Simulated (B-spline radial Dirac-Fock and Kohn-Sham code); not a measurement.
Internal conversion coefficients of Md at 496 keV

Z = 101 (mendelevium), transition energy 496 keV. Model: a Dirac-Hartree-Slater potential of the neutral atom with a Latter tail (no hole, which puts coefficients of high multipoles low close above an edge), finite nucleus with surface currents. Program: a radial B-spline solver. Subshells that would emit electrons below 1 keV are left out.

Input of the calculation (task.json; shells as n, l, electrons):

```json
{"items": [{
  "Z": 101,
  "q": 0,
  "cfg": [[1, 0, 2], [2, 0, 2], [2, 1, 6], [3, 0, 2], [3, 1, 6], [3, 2, 10], [4, 0, 2], [4, 1, 6], [4, 2, 10], [4, 3, 14], [5, 0, 2], [5, 1, 6], [5, 2, 10], [5, 3, 13], [6, 0, 2], [6, 1, 6], [7, 0, 2]],
  "A": 258,
  "rrms": 5.8921,
  "do": "conversion",
  "gamma": [496.0],
  "edges": {"K": 146296.23, "L1": 28437.21, "L2": 27598.54, "L3": 21384.14, "M1": 7411.95, "M2": 7010.18, "M3": 5539.54, "M4": 4897.56, "M5": 4616.05, "N1": 1997.14, "N2": 1806.61, "N3": 1403.39, "N4": 1099.73, "N5": 1028.1, "N6": 626.54, "N7": 606.32, "O1": 463.79, "O2": 383.57, "O3": 277.52, "O4": 159.09, "O5": 143.33, "P1": 66.32}
}]}
```

Command: `python xray2_run.py task.json out`

```tsv
subshell	electron energy (keV)	E2	E4	M2	M3	M5
K	349.70	0.0404	0.218	0.949	1.68	5.31
L1	467.56	0.00976	0.153	0.243	0.611	4.07
L2	468.40	0.0171	0.578	0.0466	0.156	1.57
L3	474.62	0.00358	0.0700	0.00988	0.117	3.51
M1	488.59	0.00252	0.0460	0.0621	0.166	1.24
M2	488.99	0.00476	0.172	0.0132	0.0459	0.495
M3	490.46	0.00107	0.0217	0.00302	0.0373	1.22
M4	491.10	1.76e-05	0.00221	5.81e-05	0.000771	0.0395
M5	491.38	6.91e-06	0.000872	4.40e-06	0.000112	0.0318
N1	494.00	0.000726	0.0138	0.0179	0.0483	0.372
N2	494.19	0.00136	0.0501	0.00380	0.0133	0.146
N3	494.60	0.000310	0.00632	0.000877	0.0110	0.365
N4	494.90	5.89e-06	0.000748	1.95e-05	0.000261	0.0136
N5	494.97	2.27e-06	0.000296	1.45e-06	3.81e-05	0.0110
N6	495.37	8.53e-09	4.04e-07	7.01e-09	1.30e-07	4.41e-05
N7	495.39	1.02e-08	3.03e-07	5.91e-09	1.91e-08	1.18e-05
total		0.0825	1.36	1.36	2.91	18.7
```

Question: For a pure M5 transition, what fraction of decays emits a photon?

Answer: 1/(1 + α) = 0.0508 with the total α = 18.7; the total includes the outer subshells that are not listed.
